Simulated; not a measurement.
Born–Oppenheimer molecular dynamics of CH4BFO (8 atoms, charge 0, multiplicity 1). It starts at the highest image of a converged band. Of that band: The profile has 2 maxima (images 3, 5) with wells between them (image 4): this band takes more than one step, which may be the mechanism or a detour left from its start path. Neighbouring images differ by up to 3.0 eV, so the band resolves the path poorly. A vibrational analysis at the climbing image gives one clearly imaginary mode, 1488i cm⁻¹: a first-order saddle point.

Computed with RKS PBE0/cc-pVDZ.

```yaml
ensemble: NVE (velocity Verlet)
time_step: 0.5 fs
steps_asked: 200
starting_velocities_drawn_for: 100 K
seed: 10894
```

Frames 0.5 fs apart, positions in Å, forces in eV/Å.

Velocities at 75 fs (Å/ps):

```
C -12.16 -7.99 9.14
O 11.79 7.94 1.21
B 2.94 11.80 -11.49
F 4.50 -13.03 -0.92
H -67.28 10.71 5.25
H -63.59 15.56 23.93
H -25.26 6.60 -19.05
H -2.49 55.28 2.38
```

```xyz
8
Properties=species:S:1:pos:R:3:forces:R:3 time_fs=75 energy_less_start_eV=-1.334 T=1818
C -0.152 0.275 0.180 -1.23 1.58 -0.50
O -1.339 0.392 -0.722 0.62 -1.19 1.47
B 0.770 -0.999 0.380 1.00 1.13 -2.37
F 1.108 -1.585 -0.797 -0.29 -0.65 0.78
H -0.413 0.680 1.205 -0.06 0.05 -0.98
H -1.258 0.930 -1.528 0.99 -0.20 0.71
H 0.628 0.968 -0.278 -0.19 -0.45 0.81
H 1.622 -1.098 1.263 -0.86 -0.26 0.09
8
Properties=species:S:1:pos:R:3:forces:R:3 time_fs=75.5 energy_less_start_eV=-1.313 T=1791
C -0.158 0.271 0.184 -1.30 1.94 -0.60
O -1.333 0.396 -0.721 0.25 -1.66 1.81
B 0.772 -0.993 0.374 1.02 1.07 -2.25
F 1.110 -1.592 -0.797 -0.31 -0.57 0.84
H -0.447 0.685 1.206 0.18 -0.09 -1.12
H -1.289 0.938 -1.515 1.17 0.13 0.30
H 0.615 0.970 -0.286 -0.17 -0.51 0.97
H 1.620 -1.071 1.265 -0.84 -0.30 0.03
8
Properties=species:S:1:pos:R:3:forces:R:3 time_fs=76 energy_less_start_eV=-1.282 T=1752
C -0.164 0.268 0.189 -1.37 2.23 -0.70
O -1.327 0.399 -0.720 -0.07 -2.12 2.08
B 0.773 -0.987 0.368 1.01 1.01 -2.12
F 1.112 -1.599 -0.798 -0.33 -0.48 0.89
H -0.480 0.691 1.205 0.40 -0.22 -1.18
H -1.317 0.945 -1.502 1.29 0.44 -0.07
H 0.602 0.972 -0.293 -0.11 -0.53 1.11
H 1.615 -1.044 1.266 -0.80 -0.33 -0.01
8
Properties=species:S:1:pos:R:3:forces:R:3 time_fs=76.5 energy_less_start_eV=-1.250 T=1711
C -0.171 0.265 0.193 -1.44 2.45 -0.80
O -1.321 0.403 -0.719 -0.36 -2.50 2.23
B 0.776 -0.980 0.361 0.98 0.96 -1.99
F 1.114 -1.605 -0.798 -0.35 -0.40 0.94
H -0.513 0.695 1.201 0.60 -0.32 -1.17
H -1.342 0.954 -1.488 1.35 0.69 -0.34
H 0.588 0.972 -0.296 -0.03 -0.52 1.20
H 1.609 -1.018 1.267 -0.75 -0.37 -0.05
8
Properties=species:S:1:pos:R:3:forces:R:3 time_fs=77 energy_less_start_eV=-1.221 T=1674
C -0.178 0.262 0.197 -1.49 2.59 -0.90
O -1.315 0.406 -0.717 -0.63 -2.77 2.18
B 0.778 -0.973 0.353 0.91 0.91 -1.85
F 1.116 -1.612 -0.798 -0.36 -0.31 0.97
H -0.544 0.699 1.194 0.78 -0.39 -1.10
H -1.363 0.965 -1.476 1.39 0.85 -0.47
H 0.574 0.971 -0.297 0.08 -0.47 1.26
H 1.601 -0.994 1.268 -0.68 -0.40 -0.09
8
Properties=species:S:1:pos:R:3:forces:R:3 time_fs=77.5 energy_less_start_eV=-1.201 T=1648
C -0.185 0.260 0.201 -1.51 2.64 -0.99
O -1.309 0.408 -0.715 -0.89 -2.91 1.94
B 0.780 -0.967 0.346 0.81 0.86 -1.71
F 1.118 -1.619 -0.798 -0.36 -0.23 0.99
H -0.573 0.702 1.185 0.92 -0.44 -0.95
H -1.381 0.977 -1.464 1.41 0.89 -0.44
H 0.561 0.969 -0.295 0.22 -0.38 1.28
H 1.591 -0.970 1.270 -0.60 -0.43 -0.11
8
Properties=species:S:1:pos:R:3:forces:R:3 time_fs=78 energy_less_start_eV=-1.189 T=1633
C -0.193 0.259 0.205 -1.48 2.60 -1.08
O -1.304 0.410 -0.713 -1.18 -2.91 1.51
B 0.783 -0.959 0.337 0.69 0.82 -1.57
F 1.120 -1.626 -0.798 -0.36 -0.15 1.00
H -0.599 0.704 1.173 1.03 -0.46 -0.73
H -1.396 0.992 -1.454 1.42 0.81 -0.27
H 0.548 0.966 -0.289 0.38 -0.26 1.27
H 1.580 -0.947 1.270 -0.51 -0.46 -0.12
8
Properties=species:S:1:pos:R:3:forces:R:3 time_fs=78.5 energy_less_start_eV=-1.183 T=1625
C -0.201 0.258 0.208 -1.42 2.48 -1.17
O -1.298 0.412 -0.710 -1.47 -2.81 0.95
B 0.786 -0.952 0.329 0.54 0.79 -1.43
F 1.122 -1.633 -0.797 -0.36 -0.07 1.00
H -0.624 0.705 1.160 1.10 -0.44 -0.45
H -1.407 1.009 -1.444 1.45 0.64 0.01
H 0.536 0.962 -0.281 0.55 -0.11 1.23
H 1.568 -0.925 1.271 -0.40 -0.49 -0.13
8
Properties=species:S:1:pos:R:3:forces:R:3 time_fs=79 energy_less_start_eV=-1.179 T=1619
C -0.209 0.257 0.211 -1.29 2.28 -1.27
O -1.293 0.413 -0.708 -1.78 -2.62 0.31
B 0.789 -0.945 0.320 0.38 0.76 -1.29
F 1.124 -1.639 -0.797 -0.35 0.01 1.00
H -0.645 0.705 1.145 1.13 -0.40 -0.12
H -1.415 1.027 -1.434 1.48 0.42 0.33
H 0.525 0.958 -0.270 0.73 0.05 1.16
H 1.555 -0.904 1.271 -0.29 -0.51 -0.12
8
Properties=species:S:1:pos:R:3:forces:R:3 time_fs=79.5 energy_less_start_eV=-1.174 T=1613
C -0.218 0.257 0.214 -1.12 2.02 -1.37
O -1.288 0.414 -0.705 -2.08 -2.40 -0.34
B 0.792 -0.937 0.311 0.19 0.72 -1.15
F 1.126 -1.646 -0.796 -0.34 0.09 0.99
H -0.664 0.704 1.130 1.11 -0.32 0.27
H -1.420 1.046 -1.424 1.51 0.18 0.64
H 0.517 0.955 -0.256 0.90 0.23 1.07
H 1.541 -0.885 1.271 -0.17 -0.52 -0.12
8
Properties=species:S:1:pos:R:3:forces:R:3 time_fs=80 energy_less_start_eV=-1.169 T=1607
C -0.226 0.258 0.217 -0.88 1.72 -1.48
O -1.283 0.414 -0.702 -2.36 -2.18 -0.95
B 0.795 -0.929 0.301 0.00 0.69 -1.00
F 1.128 -1.653 -0.796 -0.33 0.17 0.98
H -0.681 0.702 1.116 1.06 -0.23 0.68
H -1.421 1.066 -1.412 1.51 -0.04 0.90
H 0.510 0.952 -0.239 1.06 0.40 0.98
H 1.527 -0.866 1.270 -0.06 -0.53 -0.11
8
Properties=species:S:1:pos:R:3:forces:R:3 time_fs=80.5 energy_less_start_eV=-1.166 T=1603
C -0.235 0.259 0.220 -0.59 1.40 -1.59
O -1.279 0.414 -0.700 -2.60 -1.98 -1.49
B 0.798 -0.921 0.292 -0.19 0.66 -0.85
F 1.130 -1.660 -0.795 -0.31 0.25 0.96
H -0.695 0.699 1.103 0.97 -0.12 1.10
H -1.418 1.085 -1.398 1.50 -0.21 1.09
H 0.506 0.949 -0.220 1.18 0.55 0.88
H 1.512 -0.849 1.270 0.06 -0.54 -0.10
```

Of the whole run (100 fs, mean temperature of the second half 1621 K): The conserved energy stayed within 0.37 meV per atom of its start (net change -0.048 meV per atom), so the integration is sound. The kinetic energy rose, since the run started high on the potential surface and went downhill. A run of 0.1 ps of so small a system gives no equilibrium averages. The orbitals stay closed-shell, which can raise the energy where a bond breaks towards radicals; this wasn't checked here.

Time of the run: 12 min on 1 thread of Arm Neoverse N1, on a shared host, peak memory 0.14 GiB.
